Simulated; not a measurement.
Results of a calculation; reference values are marked as such.
Cm2+, 94 electrons, occupied as [Rn] 5f7.75 7p0.25 (fractional occupations, a model configuration). Code: a radial shooting solver on a logarithmic mesh with Libxc functionals. Model: scalar-relativistic Kohn-Sham, SCAN, spin-polarised, spherical densities, finite nucleus; open shells are filled with parallel spins first (spin-orbit coupling, left out, can overturn this in heavy ions); meta-GGA in the generalised Kohn-Sham scheme; Fermi nuclear charge, rms radius 5.8153 fm.

Normalised radial functions P(r) = r R(r), r in bohr:

r	6s up	6p up	7p up
0.001626	0.1001	0.0054	0.0019
0.002627	0.1234	0.0115	0.0041
0.00428	0.1378	0.0241	0.0086
0.006973	0.1238	0.0485	0.0173
0.01127	0.0564	0.0893	0.0318
0.01836	-0.0754	0.1425	0.0507
0.0299	-0.1977	0.1645	0.0585
0.04833	-0.1201	0.0650	0.0231
0.07873	0.2020	-0.1645	-0.0586
0.1282	0.1850	-0.1686	-0.0598
0.2073	-0.3556	0.2426	0.0867
0.3376	0.0249	0.1105	0.0371
0.55	0.5363	-0.4719	-0.1659
0.8889	-0.5953	0.1849	0.0847
1.448	-0.9605	0.9104	0.2602
2.359	-0.2922	0.5239	-0.1786
3.812	-0.0202	0.0877	-0.5548
6.21	-0.0002	0.0028	-0.3287
10.12	0.0000	0.0000	-0.0391

6s up: eigenvalue -68.827 eV, 5 radial nodes at r = 0.0142, 0.0590, 0.152, 0.333, 0.717 bohr, <r> = 1.36 bohr, 90 % of the charge inside 1.93 bohr. 6p up: eigenvalue -39.627 eV, 4 radial nodes at r = 0.0562, 0.159, 0.365, 0.819 bohr, <r> = 1.69 bohr, 90 % of the charge inside 2.43 bohr. 7p up: eigenvalue -10.375 eV, 5 radial nodes at r = 0.0562, 0.159, 0.363, 0.801, 2.01 bohr, <r> = 4.44 bohr, 90 % of the charge inside 6.32 bohr.

Time and hardware: the run behind this took 0.37 s of wall time on one thread (processor not recorded).
